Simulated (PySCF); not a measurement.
PySCF was given this input:
```python
from pyscf import gto, scf, dft

mol = gto.Mole()
mol.atom = '''
    O    -1.016135   -0.435064    0.000080
    C    -0.001727    0.412940   -0.007311
    O     1.152871    0.114081    0.006617
    H    -0.699045   -1.354439    0.018703
    H    -0.384483    1.444668   -0.028412
'''
mol.basis = 'cc-pvdz'
mol.charge = 0
mol.spin = 0
mol.verbose = 4
mol.build()

mf = dft.RKS(mol)
mf.xc = 'm062x'
mf.kernel()
```

Task: What does this run give for the HOMO-LUMO gap, HOMO energy, Mulliken (on the basis functions themselves) charges in atom order, total energy?

Result: 
| Item | Value |
|---|---|
| HOMO-LUMO gap | 11.45 eV |
| HOMO energy | -9.79 eV |
| Mulliken (on the basis functions themselves) charges in atom order | O1 -0.20, C2 0.24, O3 -0.26, H4 0.18, H5 0.03 |
| total energy | -189.7027 Eh |
